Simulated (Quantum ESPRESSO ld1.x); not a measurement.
Results of a calculation; reference values are marked as such.
Species: Gd XIX. Configuration: [Kr] 4d10. Level of theory: scalar-relativistic Kohn-Sham, LDA (Slater exchange, Perdew-Wang correlation), spin-polarised, spherical densities, point nucleus (ld1.x of Quantum ESPRESSO 7.5).

Radial electron density D(r) = 4 pi r^2 rho(r):

```
   r/bohr * D(r) (the largest magnitude, 114, reaches the edge; | marks zero)
  0.00271 |        *
 0.003472 |            *
 0.004414 |                 *
 0.005657 |                      *
 0.007249 |                             *
 0.009289 |                                   *
   0.0119 |                                       *
  0.01525 |                                        *
  0.01955 |                                       *
  0.02505 |                                    *
   0.0321 |                                    *
  0.04114 |                                         *
  0.05271 |                                                 *
  0.06755 |                                                      *
  0.08587 |                                                  *
     0.11 |                                          *
    0.141 |                                          *
   0.1807 |                                               *
   0.2316 |                                         *
   0.2967 |                        *
   0.3803 |                 *
   0.4873 |                    *
   0.6245 |                *
   0.8002 |       *
    1.025 | *
    1.314 *
    1.684 *
```

D(r) has 4 maxima, at r = 0.0151, 0.0681, 0.187, 0.507 bohr, and minima at 0.0289, 0.124, 0.374 bohr, inside which lie 1.93, 11.21, 29.03 electrons.

Timing: the calculation behind this needed 1.6 s of wall time on one thread (processor not recorded).
